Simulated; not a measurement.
Numerical settings for the radium ion Ra2+, [Rn]. Calculated with a radial shooting solver on a logarithmic mesh with Libxc functionals: Dirac Kohn-Sham, LDA (Slater exchange, Perdew-Wang correlation), spin-unpolarised, spherical densities, finite nucleus; Fermi nuclear charge, rms radius 5.7211 fm. The defaults (mesh step 0.008 in ln r, mesh end at 40 bohr or more with all orbitals vanishing there, Anderson mixing 0.5 over 9 steps, residual threshold near 1e-9 with the energy settled to 1e-9 hartree or 1e-11 of itself, here a cap of 63 iterations) give E = -25025.295 hartree and 6p3/2 at -27.287 eV in 15 iterations. Run on one thread of a shared host, so times are rough (Intel(R) Xeon(R) Platinum 8488C): 0.22 s of CPU time, 0.22 s wall, 15 iterations on 2299 mesh points. Changes against that run (0 stands for a change within the tolerance of the run):

setting                     iterations         converged  E (mhartree)  e(6p3/2) (meV)  CPU (s)
mesh step in ln r 0.03              15               yes       +0.0206               0     0.07
mesh step in ln r 0.2                4                no      diverged               -     0.01
mesh step in ln r 0.05              15               yes        +0.439        -0.00926     0.05
mesh end (bohr) 2                   13  level above zero      +1.8e+04       +9.41e+04     0.18
mesh end (bohr) 1                   14  level above zero     +4.19e+05       +1.18e+06     0.18
residual threshold 1e-05            10               yes             0          +0.036     0.18
residual threshold 0.01              9               yes             0           -1.63     0.17
mixing 1.5                          14               yes             0               0     0.21
linear mixing, mixing 0.05          63                no        +0.938            -285     0.86
linear mixing, mixing 1             63                no     +3.64e+05       -6.19e+05        3
mixing history 20                   19               yes             0               0      0.3
iteration cap 3                      3                no         +44.6            -660      0.1

Settled on a wrong energy, with an occupied level pushed above zero by the early mesh end: mesh end (bohr) 2 (+18 hartree); mesh end (bohr) 1 (+419 hartree). Apart from these: no run marked as converged misses the energy by more than 1 mhartree. A mesh that ends early acts as a hard wall.
